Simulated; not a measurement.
Correlation energies from several functionals, in hartree. Species: Xe [Xe]; Nd32+ [Ar] 3d10; Am2+ [Rn] 5f7; Ga2+ [Ar] 3d10 4s1; Sr2+ [Kr]. All-electron calculation, non-relativistic Kohn-Sham, exchange-only LDA, spin-polarised, spherical densities, point nucleus. Program: a radial shooting solver on a logarithmic mesh with Libxc functionals. Every spin shell is full or empty, so the densities are truly spherical. Functionals are evaluated on that one density, not self-consistently.

| functional | Xe | Nd32+ | Am2+ | Ga2+ | Sr2+ |
|---|---|---|---|---|---|
| PW92 | -5.1757 | -3.3973 | -9.9545 | -2.6601 | -3.3777 |
| VWN5 | -5.1976 | -3.4098 | -9.9940 | -2.6730 | -3.3929 |
| PZ | -5.1763 | -3.4064 | -9.9583 | -2.6553 | -3.3758 |
| Wigner | -2.8807 | -1.5547 | -4.9727 | -1.5302 | -1.9261 |
| PBE | -2.9129 | -1.6228 | -5.9371 | -1.4010 | -1.8133 |
| PBEsol | -3.2925 | -1.8632 | -6.6230 | -1.6043 | -2.0703 |
| OP (B88) | -2.6648 | -1.5520 | -5.0364 | -1.3717 | -1.7379 |
| TPSS | -2.9149 | -1.6263 | -5.9340 | -1.4027 | -1.8167 |
| r2SCAN | -2.9246 | -1.6126 | -6.0041 | -1.4206 | -1.8207 |
| Tao-Mo | -2.8146 | -1.5642 | -5.8227 | -1.3372 | -1.7353 |

Timing: 5 timed runs behind this took 0.22 to 0.48 s of wall time each (median 0.28 s), on one thread (processor not recorded).
